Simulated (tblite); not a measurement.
Parent: `[SiH3:1][CH2:2][C:3]1=[CH:4][SiH2:5][CH2:6]1` with Si1–C2–C3–C4 -100°, C4H10Si2.

Computed geometry: GFN2-xTB, gas phase. One conformer each, not checked by frequencies here.

| coordinate of the parent | value |
| --- | --- |
| Si1–C2 | 1.912 Å |
| C2–C3 | 1.477 Å |
| C3=C4 | 1.344 Å |
| C4–Si5 | 1.877 Å |
| Si5–C6 | 1.927 Å |
| C3–C6 | 1.510 Å |
| Si1–C2–C3 | 111.2° |
| C2–C3–C4 | 130.7° |
| C2–C3–C6 | 124.5° |
| C4–C3–C6 | 104.8° |
| C3–C4–Si5 | 94.7° |
| C4–Si5–C6 | 73.0° |
| C3–C6–Si5 | 87.5° |

Q: How does the shared frame change in `[CH3:1][N:2]([CH3:3])[C:4]1=[C:5]([CH2:6][SiH3:7])[CH2:8][SiH2:9]1` with C4–C5–C6–Si7 -105°, C6H15NSi2? Atoms pair as Si1 = Si7, C2 = C6, C3 = C5, C4 = C4, Si5 = Si9, C6 = C8 (parent first).

A: 
```json
{"parent": "Si1–C2", "relative": "Si7–C6", "value in the relative": "1.910 Å", "change": "-0.002"}
{"parent": "C2–C3", "relative": "C6–C5", "value in the relative": "1.482 Å", "change": "+0.005"}
{"parent": "C3=C4", "relative": "C5=C4", "value in the relative": "1.352 Å", "change": "+0.008"}
{"parent": "C4–Si5", "relative": "C4–Si9", "value in the relative": "1.891 Å", "change": "+0.014"}
{"parent": "Si5–C6", "relative": "Si9–C8", "value in the relative": "1.917 Å", "change": "-0.010"}
{"parent": "C3–C6", "relative": "C5–C8", "value in the relative": "1.514 Å", "change": "+0.004"}
{"parent": "Si1–C2–C3", "relative": "Si7–C6–C5", "value in the relative": "112.4°", "change": "+1.2"}
{"parent": "C2–C3–C4", "relative": "C6–C5–C4", "value in the relative": "132.6°", "change": "+1.9"}
{"parent": "C2–C3–C6", "relative": "C6–C5–C8", "value in the relative": "123.1°", "change": "-1.4"}
{"parent": "C4–C3–C6", "relative": "C4–C5–C8", "value in the relative": "104.3°", "change": "-0.5"}
{"parent": "C3–C4–Si5", "relative": "C5–C4–Si9", "value in the relative": "94.4°", "change": "-0.3"}
{"parent": "C4–Si5–C6", "relative": "C4–Si9–C8", "value in the relative": "73.0°", "change": "0.0"}
{"parent": "C3–C6–Si5", "relative": "C5–C8–Si9", "value in the relative": "88.3°", "change": "+0.8"}
```

Of the parent's bonds, C4–Si5 changes most (+0.014 Å). Bonds of the relative outside the shared frame: C1–N2 1.444, N2–C3 1.448, N2–C4 1.398 Å. Point group C1 → C1.

Q: How does the shared frame change in `[N:1]#[C:2][CH2:3][C:4]1=[C:5]([CH2:6][SiH3:7])[CH2:8][SiH2:9]1` with C2–C3–C4–C5 60°, C4–C5–C6–Si7 90°, C6H11NSi2? Atoms pair as Si1 = Si7, C2 = C6, C3 = C5, C4 = C4, Si5 = Si9, C6 = C8 (parent first).

A: 
| parent | relative | value in the relative | change |
| --- | --- | --- | --- |
| Si1–C2 | Si7–C6 | 1.912 Å | 0.000 |
| C2–C3 | C6–C5 | 1.475 Å | -0.002 |
| C3=C4 | C5=C4 | 1.347 Å | +0.003 |
| C4–Si5 | C4–Si9 | 1.884 Å | +0.007 |
| Si5–C6 | Si9–C8 | 1.924 Å | -0.003 |
| C3–C6 | C5–C8 | 1.511 Å | +0.001 |
| Si1–C2–C3 | Si7–C6–C5 | 111.1° | -0.1 |
| C2–C3–C4 | C6–C5–C4 | 131.0° | +0.3 |
| C2–C3–C6 | C6–C5–C8 | 124.7° | +0.2 |
| C4–C3–C6 | C4–C5–C8 | 104.2° | -0.6 |
| C3–C4–Si5 | C5–C4–Si9 | 94.9° | +0.2 |
| C4–Si5–C6 | C4–Si9–C8 | 72.7° | -0.3 |
| C3–C6–Si5 | C5–C8–Si9 | 88.2° | +0.7 |

Of the parent's bonds, C4–Si5 changes most (+0.007 Å). Bonds of the relative outside the shared frame: N1≡C2 1.144, C2–C3 1.440, C3–C4 1.507 Å. Point group C1 → C1.

Run times: 3 timed runs behind this (GFN2-xTB geometry optimisation; inputs of 16 to 24 atoms) needed 1.8 to 9.9 s of wall time each, on one thread of Intel Xeon at 2.5 GHz. The hosts were shared with other jobs.
